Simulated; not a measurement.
# Cost against result

Saddle point of CH6O3Si, singlet (CH₆O₃Si ([CH3][O][SiH]([OH])[OH]) → SiH₂O₂ ([OH][Si][OH]) + CH₄O ([CH3][OH]); bonds formed: O2–H4; bonds broken: Si1–O2, Si1–H4), PBE0-D4/def2-TZVP structure:

| atom | x (Å) | y (Å) | z (Å) |
| --- | --- | --- | --- |
| Si1 | -0.6132 | -0.3279 | 1.1066 |
| O2 | 0.8976 | -0.3589 | 0.0356 |
| C3 | 1.2418 | 0.6238 | -0.9412 |
| H4 | 1.0127 | -0.1341 | 1.2681 |
| O5 | -1.4767 | 0.9554 | 0.5431 |
| O6 | -1.5399 | -1.6125 | 0.6310 |
| H7 | 0.7607 | 0.3601 | -1.8842 |
| H8 | 0.9004 | 1.6160 | -0.6362 |
| H9 | 2.3238 | 0.6234 | -1.0759 |
| H10 | -2.2492 | 0.7310 | 0.0162 |
| H11 | -1.2580 | -2.4763 | 0.9370 |

Barriers are electronic and count from the start structure reached by relaxing down the imaginary mode.

Program: an electronic-structure code. Basis: as named in each row. Cores are frozen in the correlated methods. B3LYP uses VWN-RPA correlation. Extrapolation: Hartree–Fock as exp(−7.88 √X), correlation as X^−2.97.

Times are rough, for one single point on 8 threads of a shared host (Intel Xeon 6975P-C).

The estimate by CCSD(T) at an estimated basis limit (MP2 extrapolated from triple and quadruple zeta, plus CCSD(T) − MP2 in triple zeta) is 336.8 kJ/mol.

| method | basis | time (s) | barrier (kJ/mol) | method less estimate |
| --- | --- | --- | --- | --- |
| HF | STO-3G | under 1 | 421.6 | 84.8 |
| PBE-D4 | STO-3G | under 1 | 226.1 | -110.7 |
| SPW92 | def2-SVP | under 1 | 257.8 | -79.0 |
| PBE-D4 | def2-SVP | under 1 | 268.5 | -68.3 |
| B3LYP-D4 | 6-31G | under 1 | 237.8 | -99.0 |
| PBE0-D4 | def2-SVP | under 1 | 306.0 | -30.9 |
| SPW92 | def2-TZVPP | under 1 | 272.7 | -64.1 |
| PBE-D4 | def2-TZVPP | under 1 | 283.1 | -53.7 |
| BLYP-D4 | def2-TZVPP | under 1 | 293.7 | -43.1 |
| BHLYP-D4 | def2-TZVPP | under 1 | 363.6 | 26.8 |
| B3LYP-D4 | def2-TZVPP | under 1 | 322.8 | -14.0 |
| wB97M-V | def2-SVP | 1 | 314.5 | -22.3 |
| PBE0-D4 | def2-TZVPP | 1 | 319.4 | -17.4 |
| CAM-B3LYP-D4 | def2-TZVPP | 1 | 336.8 | 0.0 |
| r2SCAN-D4 | def2-TZVPP | 1 | 315.9 | -20.9 |
| r2SCAN0-D4 | def2-TZVPP | 1 | 339.5 | 2.7 |
| B2PLYP | def2-TZVPP | 2 | 332.2 | -4.6 |
| PBE-QIDH | def2-TZVPP | 2 | 344.4 | 7.6 |
| CCSD(T) | def2-SVP | 2 | 331.3 | -5.5 |
| wB97X-V | def2-TZVPP | 2 | 340.1 | 3.3 |
| RPA on PBE | def2-TZVPP | 2 | 327.8 | -9.0 |
| B97M-V | def2-TZVPP | 2 | 324.6 | -12.2 |
| wB97M-V | def2-TZVPP | 2 | 329.3 | -7.5 |
| MP2 | def2-QZVPP | 8 | 337.6 | 0.8 |
| CCSD(T) | def2-TZVPP | 20 | 337.7 | 0.9 |

All methods are single points on the PBE0-D4 structures.

T1 diagnostic: at most 0.015.

Losses and insertions of silylenes and their heavier kin drive the gas-phase chemistry of silicon and germanium vapour deposition.

Labels in which every atom is bracketed show which atoms are joined, not bond orders.
